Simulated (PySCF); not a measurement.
Order these species by their calculated properties.

Each SMILES stands for a single optimised conformer of the isolated species (atoms past krypton carry core potentials, spin–orbit coupling is left out); the electronic structure was computed with PySCF and density fitting.

The conformers computed, where there is a choice (atom-mapped SMILES and torsion angles):
- `[CH2:1]=[C:2]1[CH:3]=[CH:4]/[C:5]1=[C:6](/[CH3:7])[O:8][SiH3:9]`: C5–C6–O8–Si9 163°
- `[CH:1]#[C:2][C@@H:3]1[CH2:4][Si@@H:5]1/[CH:6]=[CH:7]/[O:8][CH3:9]`: C4–Si5–C6–C7 149°, C6–C7–O8–C9 -1°
- `[CH:1]#[C:2][SiH2:3][O:4]/[CH:5]=[CH:6]\[CH2:7][CH:8]=[CH2:9]`: C2–Si3–O4–C5 -46°, Si3–O4–C5–C6 -161°, C5–C6–C7–C8 -115°, C6–C7–C8–C9 -119°
- `[CH2:1]=[C:2]1[CH:3]=[CH:4]/[C:5]1=[C:6](\[CH3:7])[O:8][SiH3:9]`: C5–C6–O8–Si9 156°

The conformers of `C#C[C@@H]1C=CC[Si@@H]1OC` and `C#CC1=C[C@@H](C)[Si@H](O)C1` aren't listed.

(1) Rank by HOMO energy, lowest first (wB97X-D/def2-SVPD at PBE0-D3(BJ)/def2-SVP geometries).
A. `CO[Si@H]1CC=C[C@H]1C#C`
B. `O=C=[N][In]([Cl])[Cl]`
C. `C#C[SiH2]O/C=C\CC=C`
D. `C1[C@@H](C#C)[Si@H]1/C=C/OC`
E. `[H][Sn]([H])([H])[O]C(C)(C)C`
F. `C=C1C=C/C1=C(/C)O[SiH3]`
G. `C[S](C)->[Cu][C](F)(F)F`

(2) By how much do the two ends of that ranking differ?

(3) Rank by lowest singlet excitation, highest first (TDDFT wB97X-D/def2-SVPD at PBE0-D3(BJ)/def2-SVP geometries).
A. `O=C=[N][In]([Cl])[Cl]`
B. `C#C[C@@H]1C[Si@@H]1/C=C/OC`
C. `C#C[C@@H]1C=CC[Si@@H]1OC`
D. `C=C1C=C/C1=C(/C)O[SiH3]`
E. `C[S](C)->[Cu][C](F)(F)F`
F. `[H][Sn]([H])([H])[O]C(C)(C)C`

(4) By how much do the two ends of that ranking differ?

(5) Rank by lowest triplet excitation (Tamm–Dancoff), highest first (TDA wB97X-D/def2-SVPD at PBE0-D3(BJ)/def2-SVP geometries).
A. `CC(C)(C)[O][SnH3]`
B. `C#CC1=C[C@@H](C)[Si@H](O)C1`
C. `C#C[C@@H]1C=CC[Si@@H]1OC`
D. `C#C[SiH2]O/C=C\CC=C`
E. `O=C=[N][In]([Cl])[Cl]`
F. `C[S](C)->[Cu][C](F)(F)F`
G. `C#C[C@@H]1C[Si@@H]1/C=C/OC`

(6) Give the two extremes of that set in kJ/mol.

(7) Rank by electronic spatial extent ⟨r²⟩ about the centre of nuclear charge, highest first (wB97X-D/def2-SVPD at PBE0-D3(BJ)/def2-SVP geometries).
A. `C=C1C=C/C1=C(\C)O[SiH3]`
B. `C=C1C=C/C1=C(/C)O[SiH3]`
C. `C#C[SiH2]O/C=C\CC=C`
D. `C#C[C@@H]1C[Si@@H]1/C=C/OC`

(8) Give the two extremes of that set in Å².

(9) Rank by static isotropic polarisability, highest first (wB97X-D/def2-SVPD at PBE0-D3(BJ)/def2-SVP geometries).
A. `[C@H]1(C=CC[Si@@H]1OC)C#C`
B. `[H][Sn]([H])([H])[O]C(C)(C)C`
C. `O=C=[N][In]([Cl])[Cl]`
D. `C[S](C)->[Cu][C](F)(F)F`

(10) Give the two extremes of that set as polarisability volumes in Å³.

(11) Rank by vertical ionisation energy, highest first (ΔSCF wB97X-D/def2-SVPD at PBE0-D3(BJ)/def2-SVP geometries).
A. `C#C[C@@H]1C=CC[Si@@H]1OC`
B. `C#C[SiH2]O/C=C\CC=C`
C. `O(/C=C/[Si@H]1C[C@H]1C#C)C`
D. `C=C1C=C/C1=C(/C)O[SiH3]`

(12) By how much do the two ends of that ranking differ?

## Answers

(1) B (-10.98 eV), E (-9.29 eV), A (-8.79 eV), C (-8.48 eV), G (-8.36 eV), D (-7.91 eV), F (-7.71 eV).

(2) By 3.27 eV, between `C=C1C=C/C1=C(/C)O[SiH3]` and `O=C=[N][In]([Cl])[Cl]`.

(3) C (6.14 eV), F (5.99 eV), B (5.56 eV), A (5.22 eV), E (4.93 eV), D (4.41 eV).

(4) By 1.73 eV, between `C#C[C@@H]1C=CC[Si@@H]1OC` and `C=C1C=C/C1=C(/C)O[SiH3]`.

(5) A (5.58 eV), E (4.88 eV), F (4.65 eV), C (4.41 eV), D (4.27 eV), G (4.10 eV), B (3.47 eV).

(6) `C#CC1=C[C@@H](C)[Si@H](O)C1`: 334 kJ/mol; `[H][Sn]([H])([H])[O]C(C)(C)C`: 539 kJ/mol.

(7) C (2441 bohr²), D (1937 bohr²), B (1809 bohr²), A (1705 bohr²).

(8) `C=C1C=C/C1=C(\C)O[SiH3]`: 477 Å²; `C#C[SiH2]O/C=C\CC=C`: 683 Å².

(9) A (106.4 au), B (94.1 au), D (83.4 au), C (80.9 au).

(10) `O=C=[N][In]([Cl])[Cl]`: 11.98 Å³; `C#C[C@@H]1C=CC[Si@@H]1OC`: 15.77 Å³.

(11) A (8.88 eV), B (8.56 eV), C (7.97 eV), D (7.68 eV).

(12) By 1.20 eV, between `C#C[C@@H]1C=CC[Si@@H]1OC` and `C=C1C=C/C1=C(/C)O[SiH3]`.

Run times: 9 timed runs behind this (TDDFT wB97X-D/def2-SVPD; inputs of 6 to 19 atoms) took 1.7 to 13 min of wall time each (median 7.8 min), on one thread of various AMD EPYC, Arm Neoverse and Intel Xeon processors (where recorded). Some hosts were shared with other jobs.
